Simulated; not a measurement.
**A barrier at the coupled-cluster level**

Start structure (CH$_{4}$OSSi, closed shell), relaxed at PBE0-D4/def2-TZVP:

```xyz
8
angstrom
H 0.2524 -1.6365 -2.3717
S 0.5130 -1.6606 -1.0509
C -0.1275 -0.0254 -0.7295
Si -0.0247 0.5473 1.1078
O -0.5931 0.6816 -1.5818
H -1.4089 0.8323 1.5535
H 0.7987 1.7791 1.1343
H 0.5899 -0.5177 1.9385
```

The step: CH₄OSSi ([O][C]([SiH3])[SH]) → CH₄OSSi ([OH][C]([SiH3])[S]); bonds formed: H1–O5; bonds broken: H1–S2. Computed with an electronic-structure code (basis: def2-TZVPP and def2-QZVPP); correlated methods freeze the cores. Extrapolation: Hartree–Fock as exp(−7.88 √X), correlation as X^−2.97. Energies below are by CCSD(T) at an estimated basis limit (MP2 extrapolated from triple and quadruple zeta, plus CCSD(T) − MP2 in triple zeta).

(1) What are the electronic barrier and the energy of the step, from the start structure to the end structure? (Judge from chemistry; the value comes from the calculation.)

No T1 diagnostic of these runs exceeds 0.022.

Answers

(1) By the calculation: Barrier 1.284 eV; step energy -0.013 eV (downhill); reverse barrier, their difference, 1.296 eV. Barrier and step energy count from the start structure, the reverse barrier from the end structure.

The saddle point: One imaginary mode of 1708i cm⁻¹.
```json
{"pair": "H1–O5", "start (Å)": "2.59", "saddle (Å)": "1.36", "end (Å)": "0.97"}
{"pair": "H1–S2", "start (Å)": "1.35", "saddle (Å)": "1.64", "end (Å)": "2.56"}
```

Zero-point energy (harmonic, PBE0-D4): ZPE is 1.169 eV at the start and 1.106 eV at the saddle, so the barrier goes from 1.284 to 1.221 eV.

Labels in which every atom is bracketed show which atoms are joined, not bond orders.

For scale, one of the runs: CCSD(T)/def2-TZVPP, 202 basis functions, launched by `dft run in.yaml --threads 4 --pin off --events-out ev --progress --plain --max-ram 9574MiB`. The run took 41 s on 4 CPU threads of an Arm Neoverse V1 (shared host), with 2.4 GiB of host memory at its peak.
